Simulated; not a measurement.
Reaction: BPH4 (SMILES BP) → BPH3 (SMILES B[PH], doublet) + H (doublet) (the H-P bond breaks)
Each species at its own B3LYP-D3(BJ)/def2-TZVP minimum.

Total energies in hartree. Radicals and triplets start from unrestricted determinants; spin-orbit coupling is neglected. Cores are frozen in correlated methods. No relativity. Where a partner has so few electrons that a lower coupled-cluster level is exact, that level stands in.

```csv
species,HF/cc-pV(T+d)Z,CCSD(T)/cc-pV(T+d)Z,HF/cc-pV(Q+d)Z,CCSD(T)/cc-pV(Q+d)Z,CCSDT(Q)/cc-pV(T+d)Z
1: BPH4 (SMILES BP),-367.75075,-368.06560,-367.75591,-368.08662,-368.06744
"2: BPH3 (SMILES B[PH], doublet)",-367.14503,-367.42510,-367.14992,-367.44409,-367.42701
3: H (doublet),-0.49981,-0.49981,-0.49995,-0.49995,-0.49981
```

Work out the bond dissociation energy (enthalpy at 298 K, B3LYP-D3(BJ) rigid-rotor harmonic-oscillator terms) in kJ/mol: take Hartree-Fock from cc-pV(Q+d)Z, extrapolate the CCSD(T) correlation energy as X^-3 (X = 3, 4), and add CCSDT(Q) - CCSD(T) in cc-pV(T+d)Z. The further terms named in the bracket sum to -0.00799 hartree. 1 hartree = 2625.5 kJ/mol.


Species 1: correlation (64·(-0.33071) - 27·(-0.31485))/37 = -0.34228; step -0.00184; E1 = -367.75591 + (-0.34228) + (-0.00184) = -368.10003
Species 2: correlation (64·(-0.29417) - 27·(-0.28007))/37 = -0.30446; step -0.00191; E2 = -367.14992 + (-0.30446) + (-0.00191) = -367.45629
Species 3: correlation (64·(0.00000) - 27·(0.00000))/37 = 0.00000; step +0.00000; E3 = -0.49995 + (0.00000) + (+0.00000) = -0.49995
-1·E1 +1·E2 +1·E3 -0.00799 = 0.13580 hartree = 356.5 kJ/mol.
